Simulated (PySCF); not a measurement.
A PySCF script (with the pyscf-properties extension) for the NMR shieldings of SMILES C=C[Si@H](Br)S[SiH2]SC, C3H9BrS2Si2, on a GFN2-xTB geometry:

```python
import basis_set_exchange as bse
import numpy as np
from pyscf import gto, dft
from pyscf.prop import nmr

atoms = """
C    -3.981559   -0.099787    0.757475
C    -3.549591   -0.015904   -0.491449
Si   -1.795132    0.425488   -0.963253
Br   -1.027823   -1.140599   -2.347890
S    -0.596480    0.495047    0.817656
Si    1.379980    0.319023    0.024280
S     2.671472    0.960645    1.583539
C     4.247070    0.646197    0.737853
H    -3.324818    0.086131    1.591913
H    -5.000819   -0.357920    0.997455
H    -4.233533   -0.213694   -1.307421
H    -1.632840    1.657590   -1.717248
H     1.642472   -1.069123   -0.321040
H     1.521922    1.196713   -1.131764
H     4.308270    1.250032   -0.161680
H     5.034717    0.929453    1.427876
H     4.329695   -0.407800    0.493788
"""
names = dict.fromkeys(["C", "Si", "Br", "S", "H"], "pcSseg-1")
basis = {el: gto.basis.parse(bse.get_basis(n, elements=[el], fmt="nwchem")) for el, n in names.items()}
mol = gto.M(atom=atoms, basis=basis, charge=0, verbose=0)
mf = dft.RKS(mol, xc="PBE0")
mf.grids.level = 2
mf.grids.alignment = dft.numint.BLKSIZE   # the property module wants whole blocks of grid points
mf.conv_tol = 1e-9
mf.kernel()

calc = nmr.RKS(mf)   # GIAO
C = mf.mo_coeff
Co = C[:, mf.mo_occ > 0]
resp = mf.gen_response(singlet=True, hermi=2)
def vind(x):   # induced exchange potential for any number of trial vectors
    d = np.einsum("pi,xij,qj->xpq", C, 2 * x.reshape(-1, C.shape[1], Co.shape[1]), Co, optimize=True)
    return np.einsum("xpq,pi,qj->xij", resp(d - d.transpose(0, 2, 1)), C, Co, optimize=True).ravel()
mo1, _ = nmr.rhf.solve_mo1(calc, with_cphf=vind)
sigma = calc.kernel(mo1)
for i, s in enumerate(sigma):   # ppm
    print("%2d %-2s %9.2f" % (i, mol.atom_pure_symbol(i), np.trace(s) / 3))
```

**Question.** Give the expected output.

**Answer.** 
```
 0 C      39.83
 1 C      46.92
 2 Si    339.16
 3 Br   2565.06
 4 S     760.45
 5 Si    360.88
 6 S     708.57
 7 C     174.10
 8 H      25.11
 9 H      25.00
10 H      25.28
11 H      25.49
12 H      26.30
13 H      26.30
14 H      29.74
15 H      29.48
16 H      29.70
```

These numbers come from an equivalent density-fitted implementation of the same equations, which agrees with the script to about 0.01 ppm for H and up to a few tenths of a ppm for heavy atoms, so last digits may differ.

Relativistic effects, spin–orbit coupling among them, are left out; they matter for Br and for the light atoms bonded to it.

Size and cost of the density-fitted run: 233 basis functions, 46 s wall time on 1 thread of an Intel Xeon 6975P-C, shared host; peak memory 1.1 GiB.
